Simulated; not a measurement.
Trial structure: C2H7Si2 (charge -1), drawn as C/[Si-]=[SiH]/C.

```xyz
11

Si     0.7789    -0.3074    -0.1909
Si    -0.9250     0.6197     0.3973
C     -2.5816    -0.0792    -0.1030
C      2.4404     0.3843     0.3047
H      0.7054    -1.5266    -1.0091
H     -2.6830    -1.1097     0.2950
H     -2.6538    -0.1016    -1.2098
H     -3.3911     0.5580     0.3082
H      2.9924    -0.3726     0.8987
H      2.2960     1.2995     0.9151
H      3.0215     0.6356    -0.6061
```
Charge -1, spin multiplicity 1.

The numbers are results of PBE-D3(BJ)/def2-TZVPD, restricted as run, not measurements.

After 8 energy evaluations the energy has fallen by 73.0 kJ/mol and the intended bonds are there. The end point (Cs): first-order saddle, 123i cm⁻¹. The lowest imaginary mode moves mainly H7, H6, H8. The symmetry of the start probably held the run here.
Displaced along the imaginary mode, the structure relaxes by a further 3.69 kJ/mol and now the bonds are those of the previous point (now against before: another conformation, H–C–Si–Si torsions 0/119/122° against 0/61/119/180°). The end point (Cs): minimum.

Final geometry:
```xyz
11

Si     0.6176    -0.0870    -0.1187
Si    -1.1179     0.8245     0.8975
C     -2.5399    -0.1646    -0.0671
C      2.4598     0.3338     0.2428
H      0.6226    -1.1489    -1.2180
H     -3.1551    -0.7209     0.6610
H     -2.1795    -0.8782    -0.8259
H     -3.2111     0.5556    -0.5659
H      3.0277    -0.5429     0.5951
H      2.4973     1.1005     1.0325
H      2.9789     0.7347    -0.6431
```

Another start of this set ends 38.92 kJ/mol lower at this level (bonds 4 C–H, 4 C–Si, 3 H–Si; Cs). Bonds are judged by distance (1.2 times the sum of covalent radii, 1.32 for bridging hydrogen, 1.5 where pieces are held stiffly; atoms across a flat four-ring of two O, N, S or halogen bridges, and doubly bridged s-block atoms, are not joined).
